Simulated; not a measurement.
The numbers below are computed, except where a source is named.
At31+, configuration [Kr] 4d10 4f8. Level of theory: non-relativistic Kohn-Sham, LB94 model potential, spin-polarised, spherical densities, point nucleus; open shells are filled with parallel spins first (spin-orbit coupling, left out, can overturn this in heavy ions); relativity is left out, which matters for an element this heavy (a radial shooting solver on a logarithmic mesh with Libxc functionals).

Normalised radial functions P(r) = r R(r), r in bohr:

```
   r/bohr * 4p up (the largest magnitude, 1.87, reaches the edge; | marks zero)
0.0008769                             *
 0.001133                             *
 0.001475                             *
 0.001921                             *
 0.002481                             *
  0.00323                             *
 0.004173                             |*
 0.005434                             |*
 0.007019                             | *
  0.00914                             |  *
   0.0119                             |   *
  0.01537                             |     *
  0.02002                             |       *
  0.02586                             |         *
  0.03367                             |          *
  0.04349                             |          *
  0.05664                             |      *
  0.07375                            *|
  0.09526                   *         |
    0.124             *               |
   0.1602               *             |
   0.2086                             *
   0.2695                             |                *
   0.3509                             |                          *
    0.457                             |                       *
   0.5903                             |            *
   0.7686                             |   *
   0.9929                             |*
    1.293                             *
     1.67                             *
    2.175                             *
```

4p up: eigenvalue -1671.4 eV, 2 radial nodes at r = 0.0726, 0.209 bohr, <r> = 0.391 bohr, 90 % of the charge inside 0.560 bohr.

The run behind this needed 0.32 s (wall time) on one thread (processor not recorded).
